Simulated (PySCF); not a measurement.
C₅H₁₁AsO.
Geometry (PBE0-D3(BJ)/def2-SVP, Å), atoms numbered from 1 in this order:
```
atom  x, y, z in Å
O1     2.835    0.279   -0.688
C2     1.756   -0.553   -0.372
C3     0.781    0.048    0.635
C4    -0.438   -0.846    0.885
C5    -1.550   -0.497   -0.102
C6    -1.753    1.011   -0.057
As7    0.056    1.824    0.028
H8     2.504    0.998   -1.238
H9     2.191   -1.469    0.066
H10    1.201   -0.872   -1.279
H11    1.336    0.239    1.566
H12   -0.159   -1.912    0.819
H13   -0.809   -0.688    1.912
H14   -1.258   -0.802   -1.121
H15   -2.479   -1.043    0.136
H16   -2.282    1.314    0.862
H17   -2.320    1.411   -0.910
H18    0.362    1.568   -1.456
```

Computed, not measured: TDDFT CAM-B3LYP/def2-SVPD, vertical, gas phase, core orbitals frozen in the response in PySCF. Relativistic effects, spin–orbit coupling among them, are left out although an element past zinc is present.

Transition dipole moments from the ground state, in atomic units and in the frame of the coordinates above (overall signs are arbitrary), for the states with f of 0.002 or more among the lowest 7:

| state | E (eV) | μx | μy | μz |
| --- | --- | --- | --- | --- |
| S1 | 6.075 | -0.333 | 0.249 | 0.386 |
| S2 | 6.273 | -0.506 | 0.161 | -0.363 |
| S3 | 6.837 | -0.039 | 0.786 | -0.070 |
| S4 | 7.208 | 0.086 | -0.226 | -0.211 |
| S5 | 7.334 | 0.138 | 0.458 | -0.004 |
| S6 | 7.424 | -0.237 | -0.200 | 0.100 |
| S7 | 7.644 | 0.109 | -0.086 | -0.113 |

(1) Work out the oscillator strengths.

(2) Which bond between heavy atoms lies closest to the direction of the S3 transition dipole?

(3) What angle do the transition dipoles of S2 and S5 make?

Results:

(1) f = (2/3) ΔE |μ|² with ΔE in hartree (27.2114 eV).

| state | \|μ\|² (au) | \|μ\| (D) | f |
| --- | --- | --- | --- |
| S1 | 0.322 | 1.44 | 0.048 |
| S2 | 0.413 | 1.63 | 0.064 |
| S3 | 0.624 | 2.01 | 0.104 |
| S4 | 0.103 | 0.82 | 0.018 |
| S5 | 0.228 | 1.21 | 0.041 |
| S6 | 0.106 | 0.83 | 0.019 |
| S7 | 0.032 | 0.45 | 0.006 |

(2) C5–C6, at 8° from it; next C3–As7 at 23°.

(3) |cos θ| = |μa·μb| / (|μa| |μb|) = 0.02, so θ ≈ 89° (taken between 0 and 90°, since the signs are arbitrary).

The vertical ionisation energy (ΔSCF) is 9.03 eV, 1.39 eV above S7.

Time: 4.1 min wall (grids of density and orbitals included); peak memory 1.5 GiB. Hardware: an Arm Neoverse V2 with one thread, no GPU, shared host with 96 logical CPUs at a one-minute load of 42.

One conformer stands for the species.

Without π bonds the low states may be Rydberg-like; a valence basis with one diffuse set may place them up to an eV too high.
